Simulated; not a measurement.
Consider the redistribution: `C[SiH](F)[ZnH]` + `BCBr` → `[ZnH][Br]` + `BC[SiH](C)F`.

Isolated molecules relaxed with PBE0-D4/def2-TZVP; ΔE leaves out vibrations. CBS: MP2 limit from def2 TZ/QZ plus the TZ coupled-cluster correction, frozen cores. Functionals use def2-TZVPP. B3LYP here is the variant with VWN-RPA as its local correlation; programs differ in this. For Br outer-core shells are correlated without core-valence functions, which leaves a few kJ/mol of doubt a bond. Scalar relativity is left out up to krypton. One conformer a species, not always the lowest. Close contacts that the SMILES don't draw, and that count in the energies: Br···B 2.32 Å in `BCBr`.

```json
{"level": "PBE-D4", "ΔE (kJ/mol)": "-195.9", "difference from CCSD(T)/CBS": "29.8"}
{"level": "r2SCAN-D4", "ΔE (kJ/mol)": "-222.1", "difference from CCSD(T)/CBS": "3.6"}
{"level": "PBE0-D4", "ΔE (kJ/mol)": "-214.0", "difference from CCSD(T)/CBS": "11.7"}
{"level": "B3LYP-D4", "ΔE (kJ/mol)": "-216.9", "difference from CCSD(T)/CBS": "8.8"}
{"level": "ωB97X-V", "ΔE (kJ/mol)": "-225.6", "difference from CCSD(T)/CBS": "0.1"}
{"level": "ωB97M-V", "ΔE (kJ/mol)": "-224.6", "difference from CCSD(T)/CBS": "1.1"}
{"level": "B2PLYP", "ΔE (kJ/mol)": "-221.3", "difference from CCSD(T)/CBS": "4.4"}
{"level": "PBE", "ΔE (kJ/mol)": "-194.7", "difference from CCSD(T)/CBS": "31.0"}
{"level": "r2SCAN", "ΔE (kJ/mol)": "-221.4", "difference from CCSD(T)/CBS": "4.3"}
{"level": "PBE0", "ΔE (kJ/mol)": "-212.7", "difference from CCSD(T)/CBS": "13.0"}
{"level": "B3LYP", "ΔE (kJ/mol)": "-215.4", "difference from CCSD(T)/CBS": "10.3"}
{"level": "HF/def2-TZVPP", "ΔE (kJ/mol)": "-262.3", "difference from CCSD(T)/CBS": "-36.6"}
{"level": "MP2/def2-TZVPP", "ΔE (kJ/mol)": "-225.4", "difference from CCSD(T)/CBS": "0.3"}
{"level": "SCS-MP2/def2-TZVPP", "ΔE (kJ/mol)": "-224.7", "difference from CCSD(T)/CBS": "1.0"}
{"level": "CCSD/def2-TZVPP", "ΔE (kJ/mol)": "-227.1", "difference from CCSD(T)/CBS": "-1.4"}
{"level": "CCSD(T)/def2-TZVPP", "ΔE (kJ/mol)": "-220.0", "difference from CCSD(T)/CBS": "5.7"}
{"level": "HF/def2-QZVPP", "ΔE (kJ/mol)": "-264.4", "difference from CCSD(T)/CBS": "-38.7"}
{"level": "MP2/def2-QZVPP", "ΔE (kJ/mol)": "-229.4", "difference from CCSD(T)/CBS": "-3.7"}
{"level": "SCS-MP2/def2-QZVPP", "ΔE (kJ/mol)": "-228.7", "difference from CCSD(T)/CBS": "-3.0"}
{"level": "HF/CBS(def2)", "ΔE (kJ/mol)": "-264.7", "difference from CCSD(T)/CBS": "-39.0"}
{"level": "MP2/CBS(def2)", "ΔE (kJ/mol)": "-231.1", "difference from CCSD(T)/CBS": "-5.4"}
{"level": "CCSD/CBS(def2)", "ΔE (kJ/mol)": "-232.7", "difference from CCSD(T)/CBS": "-7.0"}
{"level": "CCSD(T)/CBS", "ΔE (kJ/mol)": "-225.7", "difference from CCSD(T)/CBS": "0"}
```

Largest T1 diagnostic among the species: 0.014.

From PBE to PBE0 (25 % exact exchange), in def2-TZVPP and without D4, ΔE moves by −18.0 kJ/mol. In def2-TZVPP, CCSD(T) changes the Hartree–Fock value by +42.2 kJ/mol (the triples alone add +7.0 kJ/mol) and MP2 changes it by +36.8 kJ/mol.

CCSD(T)/CBS has its own doubt, a few kJ/mol and more with outer-core shells, so smaller differences from it don't rank the levels.

Wall times of runs on species here (3 to 13 atoms): PBE-D4/def2-TZVPP single point (4 runs), 0.95 to 3 s each on 2 to 4 threads; r2SCAN-D4/def2-TZVPP single point (4 runs), 1.6 to 6 s each on 2 to 4 threads; B97M-V/def2-TZVPP single point (2 runs), 3 to 4.7 s each on 2 threads; wB97M-V/def2-TZVPP single point (4 runs), 3.6 to 15 s each on 2 to 4 threads; MP2/def2-QZVPP single point (2 runs), 6.5 to 41 s each on 2 to 4 threads; CCSD(T)/def2-TZVPP single point (2 runs), 14 s to 4.1 min each on 2 to 4 threads. They ran on various AMD EPYC and Arm Neoverse processors (where recorded). Some hosts were shared, so the times are rough. The program was a development build.
